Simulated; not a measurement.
Calculated with an electronic-structure code (gas phase, PBE0-D4/def2-TZVP geometries, no zero-point term in ΔE). CCSD(T)/CBS is the MP2 limit (def2-TZVPP, def2-QZVPP) plus CCSD(T) − MP2 in def2-TZVPP, frozen cores. DFT in def2-TZVPP. Elements past krypton have def2 core potentials. For Te outer-core shells are correlated without core-valence functions, which leaves a few kJ/mol of doubt a bond. Each species was taken in one conformer, which may not be the lowest.

`[SiH3]C[SiH2][TeH]` + `C#[C][Al]([CH3])[CH3]` → `C#C[SiH2]C[SiH3]` + `[CH3][Al]([CH3])[TeH]`  (redistribution)

`[SiH3]C[SiH2][TeH]`:

```xyz
12

Si   -0.988    1.405    0.194
C     0.639    0.641   -0.348
Si    0.562   -1.197   -0.670
Te   -0.534   -2.461    1.186
H    -1.214    1.184    1.644
H    -0.969    2.871   -0.065
H    -2.118    0.810   -0.569
H     0.972    1.123   -1.275
H     1.399    0.845    0.411
H    -0.307   -1.481   -1.842
H     1.918   -1.748   -0.926
H     0.640   -1.994    2.260
```

`C#[C][Al]([CH3])[CH3]`:

Cartesian coordinates in Å:
```
C 2.732 -0.405 -1.331
C 1.653 -0.243 -0.804
Al -0.052 0.018 0.035
C -0.179 1.239 1.546
C -1.567 -0.971 -0.686
H 3.682 -0.547 -1.796
H -0.569 0.726 2.432
H -0.881 2.053 1.331
H 0.781 1.686 1.811
H -1.397 -2.050 -0.602
H -1.693 -0.765 -1.754
H -2.509 -0.741 -0.184
```

`C#C[SiH2]C[SiH3]`:

```xyz
13

C    -1.090   -3.341   -0.335
C    -1.044   -2.135   -0.316
Si   -0.941   -0.311   -0.276
C     0.771    0.239    0.221
Si    0.999    2.096    0.304
H    -1.136   -4.406   -0.354
H    -1.280    0.203   -1.628
H    -1.949    0.190    0.694
H     1.004   -0.192    1.201
H     1.490   -0.177   -0.492
H     2.388    2.441    0.709
H     0.728    2.708   -1.024
H     0.059    2.686    1.294
```

`[CH3][Al]([CH3])[TeH]`:

Z-matrix (Å, degrees):
```
C
Al 1 1.950
H 1 1.095 2 110.7
H 1 1.095 2 110.3 3 -117.9
H 1 1.092 2 113.0 3 121.4
C 2 1.951 1 123.5 3 52.8
Te 2 2.542 1 119.9 3 -127.4
H 6 1.092 2 113.1 1 177.7
H 6 1.095 2 110.6 1 56.5
H 6 1.095 2 110.5 1 -61.4
H 7 1.657 2 91.7 1 0.5
```

| level | ΔE (kcal/mol) | difference from CCSD(T)/CBS |
| --- | --- | --- |
| PBE-D4 | -8.7 | 0.3 |
| ωB97M-V | -8.5 | 0.5 |
| B2PLYP | -9.7 | -0.7 |
| PBE | -9.4 | -0.4 |
| r2SCAN | -9.4 | -0.4 |
| PBE0 | -9.6 | -0.6 |
| SCS-MP2/def2-TZVPP | -9.7 | -0.7 |
| HF/def2-QZVPP | -10.7 | -1.7 |
| HF/CBS(def2) | -10.7 | -1.7 |
| CCSD/CBS(def2) | -9.2 | -0.2 |
| CCSD(T)/CBS | -9.0 | 0 |

Largest T1 diagnostic among the species: 0.012.

In def2-TZVPP, CCSD(T) changes the Hartree–Fock value by +1.4 kcal/mol (the triples alone add +0.2 kcal/mol) and MP2 changes it by +1.2 kcal/mol. The D4 term adds +1.2 kcal/mol with B3LYP and +0.6 kcal/mol with PBE0; it sums over pairs of atoms, weighted by their polarisabilities, and B3LYP, whose exchange is more repulsive, gets the larger term.

B3LYP here is the variant with VWN-RPA as its local correlation; programs differ in this.

CCSD(T)/CBS has its own doubt, a few kJ/mol and more with outer-core shells, so smaller differences from it don't rank the levels.

Wall times of runs on species here (11 to 13 atoms): PBE-D4/def2-TZVPP single point (4 runs), 2.6 to 4 s each; PBE0-D4/def2-TZVPP single point (4 runs), 2.7 to 8.5 s each; wB97M-V/def2-TZVPP single point (4 runs), 12 to 22 s each; PBE0-D4/def2-TZVP relaxation (4 runs), 16 s to 2.2 min each; PBE0-D4/def2-TZVP vibrational analysis (2 runs), 2.5 to 2.8 min each; CCSD(T)/def2-TZVPP single point (4 runs), 2.4 to 7.2 min each. They ran on 4 threads of AMD EPYC 7R13 or Arm Neoverse V1. The hosts were shared with other jobs. The program was a development build.
